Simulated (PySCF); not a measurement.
One of the candidates below gave these computed data.

All candidates are C6H7F3OS.

| technique | computed result |
| --- | --- |
| Rotational structure | rotational constants A, B, C: 1.668, 0.636, 0.552 GHz [GFN2-xTB] |
| Dipole | 3.17 D [PBE0/pcSseg-1] |
| 13C NMR | chemical shifts (computed TMS as zero) by class: 172.9 (1 C), 137.5 (1 C), 137.1 (1 C), 133.2 (1 C), 130.4 (1 C), 49.8 (1 C) ppm [GIAO PBE0/pcSseg-1] |
| NMR, other nuclei | isotropic shieldings of nuclei other than C and H, by class: 275 (1 O), 243 (3 F), 173 (1 S) ppm [GIAO PBE0/pcSseg-1] |
| 1H NMR | chemical shifts (computed TMS as zero) by class: 6.92 (1 H), 6.41 (1 H), 6.16 (1 H), 5.96 (1 H), 2.52 (3 H) ppm [GIAO PBE0/pcSseg-1] |

The electronic properties come from PySCF, for the isolated species, density fitting. Levels stand in brackets. One conformer (not necessarily the lowest) at the GFN2-xTB geometry, without solvent, vibrations or thermal averaging. Each NMR value is the plain mean over a class of atoms that symmetry, rotation or inversion makes alike.

Task: Which candidate is it?
A. `O=C1CCSC[C@@H]1C(F)(F)F`
B. `O=[S@@]1CC[C@@H](C(F)=C(F)F)C1`
C. `C=C/C(=C/[S@](C)=O)C(F)(F)F`

Result: C. It is `C=C/C(=C/[S@](C)=O)C(F)(F)F`. Numbering: `[CH2:1]=[CH:2]/[C:3](=[CH:4]/[S@:5]([CH3:6])=[O:7])[C:8]([F:9])([F:10])[F:11]`. 6 carbons fall into 6 classes; from least to most shielded: alkene CH carbon [C4] (172.9 ppm), fully substituted alkene carbon [C3] (137.5 ppm), alkene CH carbon [C2] (137.1 ppm), CF3 carbon [C8] (133.2 ppm), terminal =CH2 carbon [C1] (130.4 ppm), S-methyl carbon [C6] (49.8 ppm). Hydrogen classes from least to most shielded: 1 H on an alkene CH carbon, C4 (6.92 ppm), 1 H on an alkene CH carbon, C2 (6.41 ppm), 1 H on a terminal =CH2 carbon, C1 (6.16 ppm), 1 H on a terminal =CH2 carbon, C1 (5.96 ppm), 3 H on an S-methyl carbon, C6 (2.52 ppm, a mean of values up to 0.8 ppm apart in this geometry). The other shieldings belong to: 275 ppm, sulfinyl oxygen [O7]; 243 ppm, fluorine of a CF3 group [F9/F10/F11]; 173 ppm, sulfinyl sulfur [S5]. The optimised geometry has point group C1 and is an asymmetric top.

The others, at the same levels:
- `O=C1CCSC[C@@H]1C(F)(F)F` fails: its computed 13C shifts are 206.4 (1 C), 133.2 (1 C), 61.7 (1 C), 49.3 (1 C), 39.6 (1 C), 38.8 (1 C) ppm and 1H shifts are 3.17 (1 H), 3.07 (1 H), 2.95 (1 H), 2.93 (1 H), 2.85 (1 H), 2.66 (1 H), 2.59 (1 H) ppm.
- `O=[S@@]1CC[C@@H](C(F)=C(F)F)C1` fails: its computed 13C shifts are 166.4 (1 C), 137.2 (1 C), 65.8 (1 C), 61.6 (1 C), 42.1 (1 C), 34.9 (1 C) ppm, 1H shifts are 3.75 (1 H), 3.68 (1 H), 2.66 (1 H), 2.49 (1 H), 2.42 (1 H), 2.28 (1 H), 1.84 (1 H) ppm and rotational constant A is 2.053 GHz (against 1.668 GHz).

Each candidate is one conformer, not necessarily the lowest. The conformers computed, where there is a choice (atom-mapped SMILES and torsion angles):
- `[CH2:1]=[CH:2]/[C:3](=[CH:4]/[S@:5]([CH3:6])=[O:7])[C:8]([F:9])([F:10])[F:11]`: C1–C2–C3–C4 -177°, C3–C4–S5–C6 -87°, C2–C3–C8–F9 179°

The conformers of `O=C1CCSC[C@@H]1C(F)(F)F` and `O=[S@@]1CC[C@@H](C(F)=C(F)F)C1` aren't listed.

Run times: 3 timed runs behind this (PBE0/pcSseg-1 NMR shielding; inputs of 18 atoms) needed 46 to 82 s of wall time each, on one thread of Arm Neoverse N1 (where recorded). Some hosts were shared with other jobs, which can slow a run.
